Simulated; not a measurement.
Fractional charge and spin in the 7s shell of lawrencium: the spin-up occupation runs from 0 to 1 and the spin-down occupation from 0 to 1; the fullest corner is Lr+, [Rn] 5f14 7s(up 1, down 1). Calculated with a radial shooting solver on a logarithmic mesh with Libxc functionals: scalar-relativistic Kohn-Sham, BLYP, spin-polarised, spherical densities, point nucleus. Energy (eV) minus the two flat planes that join the four corners (they meet along the diagonal where the two added fractions sum to one electron); zero is where a piecewise linear energy would lie.

down \ up       0    0.25     0.5    0.75       1
0           0.000  -0.678  -0.899  -0.671   0.000
0.25       -0.678  -0.863  -0.596   0.112  -0.629
0.5        -0.899  -0.596   0.152  -0.553  -0.831
0.75       -0.671   0.112  -0.553  -0.793  -0.618
1           0.000  -0.629  -0.831  -0.618   0.000

Corners above the fullest one (they belong to Lr2+ and the next ion): (up 1, down 0) 14.719 eV, (up 0, down 1) 14.719 eV, (up 0, down 0) 36.973 eV. With half an added electron in each spin the energy lies 0.152 eV from the planes (fractional-spin error, the static-correlation error of a stretched bond), and with half an added electron in spin up alone -0.899 eV (fractional-charge error). For a frontier s shell over closed shells the exact functional lies on the planes.

Cost: 15 timed runs behind this took 0.42 to 3.8 s of wall time each (median 0.43 s), on one thread (processor not recorded).
